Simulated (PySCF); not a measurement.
A side-by-side comparison of computed properties.

First species: C₃H₁₀BN.
SMILES: `CNB(C)C`

Second species: C₃H₇N.
InChI=1S/C3H7N/c1-2-3-4/h2H,1,3-4H2

Levels: B97-2/pcSseg-2 for dipole moment, HOMO energy, LUMO energy and HOMO–LUMO gap; PBE0-D3(BJ)/def2-TZVP for rotational constant A and rotational constant C. Geometries: PBE0-D3(BJ)/def2-TZVP. All species are isolated and taken at one optimised geometry, non-relativistic unless stated. Electronic properties by PySCF.

Dipoles, sizes and rotational constants follow the conformer. The torsions of the flexible species, by atom-mapped SMILES:
- `[CH3:1][NH:2][B:3]([CH3:4])[CH3:5]`: C1–N2–B3–C4 0°
- `[CH2:1]=[CH:2][CH2:3][NH2:4]`: C1–C2–C3–N4 -126°, H–N4–C3–C2 -175°, H–N4–C3–C2 66°

Values for the first species:

```
Dipole moment         : 1.32 D
HOMO energy           : -7.07 eV
LUMO energy           : 0.55 eV
HOMO–LUMO gap         : 7.62 eV
Rotational constant A : 7.172 GHz
Rotational constant C : 2.454 GHz
```

Task: Estimate the same properties for the second species, and the change in each.

Result: 
| property | first | second | second less first |
| --- | --- | --- | --- |
| dipole moment | 1.32 D | 1.27 D | -0.05 D |
| HOMO energy | -7.07 eV | -6.74 eV | +0.33 eV |
| LUMO energy | 0.55 eV | 0.09 eV | -0.46 eV |
| HOMO–LUMO gap | 7.62 eV | 6.83 eV | -0.79 eV |
| rotational constant A | 7.172 GHz | 25.588 GHz | +18.416 GHz |
| rotational constant C | 2.454 GHz | 4.165 GHz | +1.711 GHz |

On the first: The dipole matches unit charges of opposite sign 0.28 Å apart (1 e·Å = 4.8032 D). Geometry: PBE0-D3(BJ)/def2-TZVP; no solvent, vibrations or thermal averaging.

On the second: The dipole matches unit charges of opposite sign 0.26 Å apart (1 e·Å = 4.8032 D). Geometry: PBE0-D3(BJ)/def2-TZVP, one conformer, isolated molecule.

Wall times with 11 to 15 atoms in the input: B97-2/pcSseg-2 NMR shielding (2 runs), 31 to 49 s each; PBE0-D3(BJ)/def2-TZVP geometry optimisation (2 runs), 2.1 to 3 min each. They ran on one thread of AMD EPYC 7R43 or Arm Neoverse N1. The times give a sense of scale, and aren't a controlled comparison. The hosts were shared with other jobs.
